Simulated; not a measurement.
Reactions of CH₇GaN₂O (`N[CH2][Ga]([NH2])[OH]`).

Program: an electronic-structure code. Geometries: PBE0-D4/def2-TZVP. ΔE: electronic, gas phase. CCSD(T)/CBS adds triple-zeta CCSD(T) − MP2 to the extrapolated MP2 energy (def2 sets, frozen cores). This one scheme is used for every species. Open shells (•) are unrestricted, without spin–orbit coupling. For Ga outer-core shells are correlated without core-valence functions, which leaves a few kJ/mol of doubt a bond. Scalar relativity is left out up to krypton. Each species was taken in one conformer, which may not be the lowest.

| reaction | HF/CBS(def2) (eV) | MP2/CBS(def2) (eV) | CCSD(T)/CBS(def2) (eV) |
| --- | --- | --- | --- |
| `N[CH2][Ga]([NH2])[OH]` + `OBCl` → `NCB(O)Cl` + `[NH2][GaH][OH]` | -0.29 | -0.16 | -0.17 |
| `N[CH2][Ga]([NH2])[OH]` → `[CH2]N`• + `[NH2][Ga][OH]`• | 1.82 | 3.20 | 3.08 |
| `N[CH2][Ga]([NH2])[OH]` + `CNC` → `C[N](C)[Ga]([NH2])[OH]` + CH₃NH₂ | -0.61 | -0.58 | -0.55 |
| `N[CH2][Ga]([NH2])[OH]` + H₂ → `N[CH2][GaH][OH]` + NH₃ | 0.10 | 0.39 | 0.31 |
| `N[CH2][Ga]([NH2])[OH]` + CH₄ → `[CH3][Ga]([NH2])[OH]` + CH₃NH₂ | -0.26 | -0.16 | -0.16 |
| `N[CH2][Ga]([NH2])[OH]` + H₂O → `[NH2][Ga]([OH])[OH]` + CH₃NH₂ | -1.08 | -0.77 | -0.76 |
| `N[CH2][Ga]([NH2])[OH]` + `CB(C)N` → `[NH2][Ga]([NH2])[OH]` + `CB(C)CN` | 0.65 | 0.76 | 0.77 |

Largest T1 diagnostic: 0.016, for `[CH2]N`•.

Wall-clock times of runs on species here: PBE0-D4/def2-TZVP vibrational analysis (17 runs), 0.15 s to 3.2 min each. They ran on 2 to 4 threads of various AMD EPYC, Arm Neoverse and Intel Xeon processors (where recorded). Some shared hosts; development build.
